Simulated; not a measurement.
Values are calculated unless marked as measured or tabulated.
W III, 72 electrons, occupied as [Kr] 4d10 4f14 5s2 5p4 5d4 5f2 (not the ground configuration).

Level of theory: scalar-relativistic Kohn-Sham, r2SCAN, spin-polarised, spherical densities, finite nucleus; open shells are filled with parallel spins first (spin-orbit coupling, left out, can overturn this in heavy ions); meta-GGA in the generalised Kohn-Sham scheme; Fermi nuclear charge, rms radius 5.3658 fm (a radial shooting solver on a logarithmic mesh with Libxc functionals).

Energy parts (eV):
| part | energy |
|---|---|
| total | -439098.74 |
| kinetic | 483689.38 |
| electron-nucleus | -1083169.97 |
| Hartree | 169149.33 |
| exchange-correlation | -8767.48 |

Orbitals (lengths in bohr, moments of r in powers of bohr):
orbital	occ.	eigenvalue (eV)	<r^4>	<r>
1s up	1	-69599.70	5.826e-07	0.01835
1s down	1	-69599.38	5.826e-07	0.01835
2s up	1	-12068.40	0.00008758	0.07755
2s down	1	-12067.93	0.00008757	0.07755
2p up	3	-10557.11	0.00006883	0.06944
2p down	3	-10556.59	0.00006883	0.06944
3s up	1	-2816.174	0.003208	0.2008
3s down	1	-2816.063	0.003208	0.2008
3p up	3	-2366.502	0.003458	0.2011
3p down	3	-2366.306	0.003457	0.2011
3d up	5	-1848.256	0.002682	0.1824
3d down	5	-1847.872	0.002681	0.1824
4s up	1	-614.8079	0.07547	0.4496
4s down	1	-614.1698	0.07544	0.4498
4p up	3	-466.6559	0.1005	0.4778
4p down	3	-466.0733	0.1001	0.4778
4d up	5	-277.8874	0.1486	0.5116
4d down	5	-277.1684	0.1462	0.5107
4f up	7	-69.0349	0.4788	0.6048
4f down	7	-67.6546	0.4237	0.5940
5s up	1	-116.5071	2.290	1.059
5s down	1	-110.0931	2.177	1.045
5p up	3	-79.1137	4.068	1.213
5p down	1	-71.9539	3.964	1.201
5d up	4	-34.5943	14.38	1.614
5d down	0	-27.6371	16.47	1.649
5f up	2	-7.5550	764.6	4.324

The highest occupied level is 5f up at -7.555 eV. The configuration is held as typed, so some empty levels lie below it. The density falls to 0.001 e/bohr^3 at r = 5.24 bohr.

Timing: the run behind this took 0.28 s of wall time on one thread (processor not recorded).
